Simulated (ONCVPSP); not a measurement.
# PBE ONCV dataset for Cu, scalar-relativistic all-electron reference.

Cu, optimised norm-conserving Vanderbilt (ONCV), made with ONCVPSP 4.0.1 (PBE, scalar-relativistic). Core [Ne] 3s2, reference 3p6 3d10 4s1. Waves: 4s: rc 1.85 bohr, ncon 3, nbas 7, qcut 4.5 1/bohr, 3 projectors, debl 1.2 Ha; 3p: rc 1.20 bohr, ncon 4, nbas 9, qcut 9.4 1/bohr, 2 projectors, debl 0.4 Ha; 3d: rc 1.35 bohr, ncon 4, nbas 8, qcut 13.7 1/bohr, 3 projectors, debl 0.4 Ha. Local part: polynomial inside 0.85 bohr (lpopt 5, dvloc0 4 Ha). Core correction: Teter function fitted to the true core (icmod 2), fcfact 0.2.

All-electron outer shells of the reference configuration (PBE, scalar-relativistic, ld1.x):

| shell | level (eV) | outermost node (bohr) | outermost maximum (bohr) |
| --- | --- | --- | --- |
| 3s | -114.70 | 0.29 | 0.61 |
| 3p | -72.14 | 0.26 | 0.62 |
| 3d | -5.04 | – | 0.60 |
| 4s | -4.61 | 0.89 | 2.27 |

(1) Is a potential produced?

## Answers

(1) No. ONCVPSP 4.0.1 stopped with "ERROR pspot: first pseudo wave function has node, program will stop": the optimised pseudo-wave of the first projector has a node, so the radial equation cannot be inverted for a potential. It happened in the s channel.

Cost: the ONCVPSP run behind this lasted 0.38 s of wall time on one thread (processor not recorded).
